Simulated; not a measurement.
Worked example: the barrier

An elementary step of CH₅ClOSi, singlet (CH₅ClOSi ([CH3][O][SiH2][Cl]) → SiHCl ([SiH][Cl]) + CH₄O ([CH3][OH]) (still joined by a long Si–O bond); bonds formed: O2–H4; bonds broken: Si1–H4; bonds weakened to dative contacts: Si1–O2). “Start” is the structure reached by relaxing down from the saddle towards the reactants; PBE0-D4/def2-TZVP structures. The saddle:

```xyz
9
angstrom
Si -0.9140 1.2992 0.2627
O 0.1125 0.1561 -0.7316
C 0.8795 -0.8968 -0.1491
H 0.4459 1.3652 -0.6591
H -0.8586 0.6282 1.6045
Cl -2.8714 0.9534 -0.3207
H 1.4192 -1.4162 -0.9413
H 1.5920 -0.5049 0.5812
H 0.1951 -1.5842 0.3533
```

Program: an electronic-structure code. Basis: def2-TZVPP and def2-QZVPP. Cores are frozen in the correlated methods.

Energies in eV:

| quantity | saddle | start |
| --- | --- | --- |
| Hartree–Fock, triple zeta (X = 3) | -23512.84011 | -23517.14428 |
| Hartree–Fock, quadruple zeta (X = 4) | -23513.59684 | -23517.90604 |
| MP2 correlation, X = 3 | -20.47889 | -19.66716 |
| MP2 correlation, X = 4 | -22.11490 | -21.30050 |
| CCSD(T) correlation, X = 3 | -22.50266 | -21.66557 |

(1) Work out the barrier at the basis limit: extrapolate Hartree–Fock as E(X) = E∞ + A exp(−7.88 √X) and the MP2 correlation as E(X) = E∞ + B X^−2.97 (the exponents that Neese and Valeev fitted for def2-TZVPP and QZVPP), then add CCSD(T) − MP2 in triple zeta.

T1 diagnostic: at most 0.014. The restricted Hartree–Fock reference is unstable towards an unrestricted one at one or more of these structures.

Results:

(1) Each step is linear, so take the differences first (saddle − start): Hartree–Fock 4.30417 (X = 3) and 4.30920 (X = 4); MP2 correlation -0.81173 and -0.81440; CCSD(T) correlation -0.83709.
Two points give E∞ = E(4) + w [E(4) − E(3)], with w = 1/(exp(7.88 (2 − √3)) − 1) = 0.1377 for Hartree–Fock and w = 1/((4/3)^2.97 − 1) = 0.7407 for the correlation.
Hartree–Fock: 4.30920 + 0.1377 × 0.00503 = 4.3099 eV.
MP2 correlation: -0.81440 + 0.7407 × (-0.00267) = -0.8164 eV.
CCSD(T) − MP2: -0.83709 − (-0.81173) = -0.0254 eV.
Sum: 4.3099 + (-0.8164) + (-0.0254) = 3.4681 eV, or 79.98 kcal/mol. Plain CCSD(T) in triple zeta gives 3.4671 eV, so the larger basis shifts the result by 0.0010 eV.

Losses and insertions of silylenes and their heavier kin drive the gas-phase chemistry of silicon and germanium vapour deposition.

Labels in which every atom is bracketed show which atoms are joined, not bond orders.

For scale, one of the runs: CCSD(T)/def2-TZVPP, 216 basis functions, launched by `dft run in.yaml --threads 4 --pin off --events-out ev --progress --plain --max-ram 9574MiB`. Time: 42 s of wall clock on 4 CPU threads of an Arm Neoverse V2; the host was shared. Peak host memory: 3.1 GiB.
